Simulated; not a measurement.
Neutral radium inside a hard spherical wall (all orbitals vanish at R), configuration held at [Rn] 7s2 and not refilled when levels cross. Calculated with a radial shooting solver on a logarithmic mesh with Libxc functionals: scalar-relativistic Kohn-Sham, PBEsol, spin-unpolarised, spherical densities, point nucleus. Eigenvalues in eV, with the zero of energy where the potential of the charges vanishes at infinity; a dash marks a level that is unbound or too diffuse for the functional's potential to be trusted. A positive occupied level is held by the wall or, in an anion where self-interaction has pushed it up, behind a barrier. The pressure on the wall is -dE/dV.

\begin{tabular}{lrrrrrrrrr}
R (bohr) & E (hartree) & kinetic (hartree) & e(5d) & e(6s) & e(6p) & e(7s) & e(6d, empty) & e(7p, empty) & pressure (GPa) \\ \hline
free & -24968.0057 & 28887.038 & -69.182 & -35.029 & -16.604 & -3.307 & -1.327 & -0.989 & 0 \\
20 & -24968.0057 & 28887.038 & -69.182 & -35.029 & -16.604 & -3.307 & -1.327 & -0.987 & < 0.0001 \\
15 & -24968.0057 & 28887.038 & -69.175 & -35.022 & -16.597 & -3.302 & -1.319 & -0.953 & 0.000546 \\
12 & -24968.0048 & 28887.047 & -69.111 & -34.959 & -16.536 & -3.254 & -1.257 & -0.790 & 0.0136 \\
8 & -24967.9743 & 28887.237 & -68.195 & -34.070 & -15.691 & -2.369 & -0.381 & 1.050 & 0.988 \\
6 & -24967.8238 & 28887.933 & -66.221 & -32.230 & -13.996 & 0.568 & 1.827 & 6.191 & 10.9 \\
5 & -24967.5224 & 28889.244 & -63.723 & -30.061 & -11.999 & 5.353 & 4.868 & 13.694 & 47.3 \\
4 & -24966.4853 & 28893.605 & -57.653 & -25.134 & -7.041 & 18.884 & 12.667 & 32.624 & 280 \\
2.5 & -24953.8481 & 28938.809 & -25.346 & 6.980 & 33.258 & 128.02 & 72.829 & 163.68 & 9450 \\
2 & -24930.5099 & 29016.148 & 8.066 & 56.511 & 96.725 & 275.37 & 156.90 & 329.40 & 46900 \\
1.5 & -24844.0991 & 29278.030 & 98.239 & 231.08 & 304.96 & 689.63 & 399.61 & 778.16 & 345000 \\
\end{tabular}

Run times: 11 timed runs behind this needed 0.16 to 0.19 s of wall time each (median 0.17 s), on one thread (processor not recorded).
